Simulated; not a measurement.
## Reading a saddle point

A first-order saddle point of C$_{2}$H$_{7}$BFN, singlet, PBE0-D4/def2-TZVP, with one imaginary mode of 642i cm⁻¹:

```tsv
atom	x (Å)	y (Å)	z (Å)
B1	-0.6209	-0.1131	-1.0281
H2	-0.4313	-1.4135	-0.8551
N3	-0.3636	0.5544	0.2350
C4	-0.1699	-0.0450	1.5296
C5	0.7350	0.6909	-0.6603
H6	0.2754	-1.0164	-1.3521
F7	-1.5800	0.0922	-1.9621
H8	0.2110	0.6998	2.2339
H9	-1.1249	-0.4145	1.9077
H10	0.5450	-0.8828	1.5130
H11	0.8487	1.6508	-1.1575
H12	1.6755	0.1971	-0.4043
```

Computed with an electronic-structure code (basis: def2-TZVPP and def2-QZVPP); correlated methods freeze the cores. Extrapolation: Hartree–Fock as exp(−7.88 √X), correlation as X^−2.97.

Which contacts change along the imaginary mode, and what lies on either side? (Judge from chemistry; the calculation decides.)

By the calculation: The step is C₂H₇BFN ([CH3][N]([CH3])[BH][F]) → C₂H₅BFN ([CH3][N]1[CH2][B]1[F]) + H₂, with the molecules in contact on both sides. Shortening one way: B1–C5, H2–H6; lengthening the same way: B1–H2, C5–H6.
```json
{"pair": "B1–C5", "one side (Å)": "2.49", "saddle (Å)": "1.62", "other side (Å)": "1.54"}
{"pair": "H2–H6", "one side (Å)": "3.78", "saddle (Å)": "0.95", "other side (Å)": "0.75"}
{"pair": "B1–H2", "one side (Å)": "1.20", "saddle (Å)": "1.33", "other side (Å)": "3.11"}
{"pair": "C5–H6", "one side (Å)": "1.09", "saddle (Å)": "1.90", "other side (Å)": "3.77"}
```

Which side is lower, and how far does the saddle lie above each? (An estimate is asked for; the value comes from the calculation.)

Computed: The side with B1–H2, C5–H6 short is lower by 250.2 kJ/mol; the saddle lies 344.3 kJ/mol above it and 94.1 kJ/mol above the other (CCSD(T) at an estimated basis limit (MP2 extrapolated from triple and quadruple zeta, plus CCSD(T) − MP2 in triple zeta); electronic energies).

No T1 diagnostic of these runs exceeds 0.013.

Labels in which every atom is bracketed show which atoms are joined, not bond orders.

For scale, one of the runs: CCSD(T)/def2-TZVPP, 253 basis functions, launched by `dft run in.yaml --threads 4 --pin off --events-out ev --progress --plain --max-ram 9574MiB`. Hardware: 4 CPU threads of an Arm Neoverse V1, shared host. Wall time 2.9 min; peak host memory 6 GiB.
